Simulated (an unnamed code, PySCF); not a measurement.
Si(H)(Cl)(Me)2 (C₂H₇ClSi), SMILES C[SiH](C)Cl.

Geometry optimised at B3LYP-D3(BJ)/def2-SVP.

Vertical ionisation energy (IE) and electron affinity (EA) in eV. Rows of orbital energies are one-electron estimates. Where ΔSCF, EOM or ADC give a negative EA the extra electron is unbound and the value depends on the basis.

```json
[
 {"level": "−ε(HOMO), −ε(LUMO), PBE0/def2-TZVP (PySCF)", "IE": "…", "EA": "…"},
 {"level": "−ε(HOMO), −ε(LUMO), PBE/def2-TZVP (PySCF)", "IE": "7.16", "EA": "0.07"},
 {"level": "ΔSCF, CAM-B3LYP/def2-SVPD (unnamed code), final states of multiplicity 2 and 2", "IE": "10.84", "EA": "-1.68"},
 {"level": "ΔSCF, PBE/def2-SVPD (unnamed code), final states of multiplicity 2 and 2", "IE": "10.21", "EA": "-1.38"}
]
```

**Question.** Complete the blanks. (An estimate is asked for; the answer gives what the named calculation found.)

**Answer.** 
- −ε(HOMO), −ε(LUMO), PBE0/def2-TZVP (PySCF), IE: 8.51
- −ε(HOMO), −ε(LUMO), PBE0/def2-TZVP (PySCF), EA: -0.86

**Question.** What vertical singlet–triplet gap does ΔSCF give with CAM-B3LYP/def2-SVPD (unnamed code) and with PBE/def2-SVPD (unnamed code)? (The exact figures need the calculation; the answer reports its results.)

**Answer.** 7.67 and 6.82 eV (triplet above singlet where positive).
